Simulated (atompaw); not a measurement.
## Pseudopotential generation for Np (Z = 93): PAW (atompaw), PBE, scalar-relativistic.

Input for atompaw 4.2.0.5:

```
Np 93
GGA-PBE scalarrelativistic loggrid 2001 logderivrange -6 5 276
7 7 6 5 0 0
7 1 0
6 2 1
5 3 4
0 0 0
c
c
c
c
c
v
v
c
c
c
c
v
v
c
c
c
v
c
v
3
3.00 2.70 2.45 2.15
n
n
y
1.15
n
y
1.1
n
custom rrkj gramschmidtortho sinc
4 0 vpsmatchnc
1.75
3.00
3.00
3.00
3.00
3.00
1.95
1.95
PWSCFOUT
UPFDX 0.0125d0 UPFXMIN -7.d0 UPFZMESH 93.d0
END
```

Command:

```bash
atompaw < Np.input > Np.log
```

The program printed (summary file):

```
[... start of the log left out ...]
         rc =    3.0198416647926356
        irc =         1529
   rc_shape =    2.7023549148505577
    rc_vloc =    2.4520577981187972
    rc_core =    2.1640054614303073
   Vloc: VPS match (norm-conservation) with l= 4;e=   0.0000E+00
   Projector type: RRKJ pseudization + Gram-Schmidt ortho.
   Sinc^2 compensation charge shape zeroed at   2.7024E+00

 Number of basis functions     8
 No.   n  nodes  l      Energy         Cp coeff         Occ
  1    6    5    0   -0.3671706E+01  0.1000000E+01  0.2000000E+01
  2    7    6    0   -0.3163610E+00  0.9361741E+00  0.2000000E+01
  3    6    4    1   -0.1763417E+01  0.1000000E+01  0.6000000E+01
  4    7    5    1   -0.8356177E-01 -0.2514306E+00  0.0000000E+00
  5    6    3    2   -0.1663388E+00  0.1000000E+01  0.1000000E+01
  6  999    4    2    0.1150000E+01 -0.7435368E-01  0.0000000E+00
  7    5    1    3   -0.3139684E+00  0.1000000E+01  0.4000000E+01
  8  999    2    3    0.1100000E+01  0.6882580E+00  0.0000000E+00

 Eigenvalues of overlap operator (in the basis of projectors):
    1       -1.71568348E+00
    2        5.36247243E-02
    3        2.03160499E-01
    4        2.38883205E+00
    5        3.96109633E+00
    6        6.05365546E+00
    7        1.92617693E+01
    8        6.52125213E+01

The overlap operator has at least one negative eigenvalue!
It might be not positive definite...
Program is stopping.
This probably means that your projectors are too similar
or that your PAW basis is incomplete.
Advice: try to change your input parameters (f.i. : reference energies).
```

The run stopped because the overlap operator built from these waves and projectors is not positive definite.

The run took about 14 s on one core of a shared server CPU.
